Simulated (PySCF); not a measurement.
Someone meant to run MP2/STO-3G (PySCF) on C6H13O (SMILES CC(C)[CH]C(C)O), doublet, geometry from GFN2-xTB.

PySCF was given this input:
```python
from pyscf import gto, scf, mp

mol = gto.M(
    atom='''
C    -2.13401126   -1.15750947    0.89014235
C    -1.01991769   -0.58716968    0.01233565
C    -1.60292900    0.46154716   -0.96106109
C     0.04985495    0.02042341    0.83743466
C     1.42337374    0.31101235    0.34457205
C     1.96300372   -0.69874433   -0.66265601
O     1.47385920    1.59557992   -0.30265404
H    -2.58626910   -0.37155628    1.49133412
H    -1.73886860   -1.91818758    1.55937170
H    -2.90898146   -1.60755191    0.27401043
H    -0.60014975   -1.39612906   -0.59501737
H    -2.08518019    1.26142492   -0.40337419
H    -0.81171411    0.89063049   -1.56986026
H    -2.33956438   -0.00333957   -1.61238938
H    -0.24573898    0.49972992    1.75916002
H     2.10543560    0.34767732    1.21355023
H     1.37670832   -0.66517776   -1.57580281
H     1.93362914   -1.70003459   -0.24220522
H     2.98969439   -0.44243316   -0.90852479
H     1.04387866    2.24295108    0.26637435
''',
    basis='sto-3g',
    spin=1,
    verbose=4,
    charge=1,
)

mf = scf.UHF(mol)
mf.kernel()

pt = mp.MP2(mf)
pt.kernel()
print('E(MP2) = %.10f' % pt.e_tot)
```

What the program printed (banner, timings and long lists left out):

```
Traceback (most recent call last):
  File "input.py", line 3, in <module>
  File "site-packages/pyscf/gto/mole.py", line 119, in M
  File "site-packages/pyscf/gto/mole.py", line 2604, in build
  File "site-packages/pyscf/gto/mole.py", line 2392, in nelec
RuntimeError: Electron number 56 and spin 1 are not consistent
Note mol.spin = 2S = Nalpha - Nbeta, not 2S+1
```

Problem. What went wrong, and how is it mended?

Solution. The charge was typed as 1. The program stops before any SCF cycle: `RuntimeError: Electron number 56 and spin 1 are not consistent`. Mend: charge=0.
```diff
     spin=1,
-    charge=1,
 )
```
The mended run converges to -306.13657 Eh.
